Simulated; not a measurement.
The numbers below are computed, except where a source is named.
Yb2+, configuration [Xe] 4f14. Level of theory: Dirac Kohn-Sham, PW91, spin-unpolarised, spherical densities, finite nucleus; Fermi nuclear charge, rms radius 5.3108 fm (a radial shooting solver on a logarithmic mesh with Libxc functionals).

Unscreened Slater integrals over Kohn-Sham orbitals (hartree). Large and small components are both included.

integral            value
F0(4f7/2,4f7/2)    1.2044
F2(4f7/2,4f7/2)   0.55409
F4(4f7/2,4f7/2)   0.34434
F6(4f7/2,4f7/2)   0.24684
F0(4f7/2,4f5/2)    1.2183
F2(4f7/2,4f5/2)   0.56153
F4(4f7/2,4f5/2)   0.34915
G2(4f7/2,4f5/2)   0.55988
G4(4f7/2,4f5/2)   0.34818
G6(4f7/2,4f5/2)   0.24966
F0(4f7/2,5p3/2)   0.73554
F2(4f7/2,5p3/2)   0.24300
G2(4f7/2,5p3/2)   0.13035
G4(4f7/2,5p3/2)  0.098525
F0(4f7/2,5p1/2)   0.78472
G4(4f7/2,5p1/2)   0.11670
F0(4f5/2,4f5/2)    1.2325
F2(4f5/2,4f5/2)   0.56928
F4(4f5/2,4f5/2)   0.35419
F0(4f5/2,5p3/2)   0.73914
F2(4f5/2,5p3/2)   0.24050
G2(4f5/2,5p3/2)   0.12591
G4(4f5/2,5p3/2)  0.095730
F0(4f5/2,5p1/2)   0.78898
G2(4f5/2,5p1/2)   0.15152
F0(5p3/2,5p3/2)   0.61113
F2(5p3/2,5p3/2)   0.32727
F0(5p3/2,5p1/2)   0.63461
G2(5p3/2,5p1/2)   0.33462
F0(5p1/2,5p1/2)   0.66186

Time and hardware: the calculation behind this needed 0.18 s (wall time) on one thread (processor not recorded).
